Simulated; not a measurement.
Reaction (ligand exchange at a Ge–Br bond): `[GeH3][Br]` + `NC(=O)S` → `O=C(S)[NH][GeH3]` + HBr

Computed with an electronic-structure code on PBE0-D4/def2-TZVP structures; ΔE is electronic, products minus reactants. CCSD(T)/CBS is the MP2 limit (def2-TZVPP, def2-QZVPP) plus CCSD(T) − MP2 in def2-TZVPP, frozen cores. For Br, Ge outer-core shells are correlated without core-valence functions, which leaves a few kJ/mol of doubt a bond. Scalar relativity is left out up to krypton. One conformer a species, not always the lowest.

| species | CCSD(T)/CBS(def2) energy (Eh) |
| --- | --- |
| `[GeH3][Br]` | -4651.26096 |
| `NC(=O)S` | -567.51398 |
| `O=C(S)[NH][GeH3]` | -2644.83638 |
| HBr | -2573.91920 |

Question: Work out ΔE.

Answer: ΔE = (-2644.83638) + (-2573.91920) − (-4651.26096) − (-567.51398) = 0.01936 Eh = +50.8 kJ/mol.

Largest T1 diagnostic among the species: 0.015.

At CCSD(T), def2-SVP lies −13.9 kJ/mol from the extrapolated value and def2-TZVPP −4.3 kJ/mol. Leaving LDA and LC-ωPBE aside and taking each functional with its dispersion term where it has one, the values, not all of them listed here, spread over 7.6 kJ/mol, from CAM-B3LYP-D4 to HSE06-D4. LDA lies −10.3 kJ/mol from PBE without D4. In def2-TZVPP, CCSD(T) changes the Hartree–Fock value by −21.7 kJ/mol (the triples alone add −2.9 kJ/mol) and MP2 changes it by −20.7 kJ/mol.

Wall-clock times of runs on species here (2 to 10 atoms): LC-wPBE/def2-TZVPP single point (4 runs), 0.55 to 4 s each; PBE0-D4/def2-TZVP vibrational analysis (4 runs), 3.5 s to 3.6 min each. They ran on 2 to 4 threads of AMD EPYC 7R13 or Arm Neoverse V2 (where recorded). Some hosts were shared with other jobs. The program was a development build.
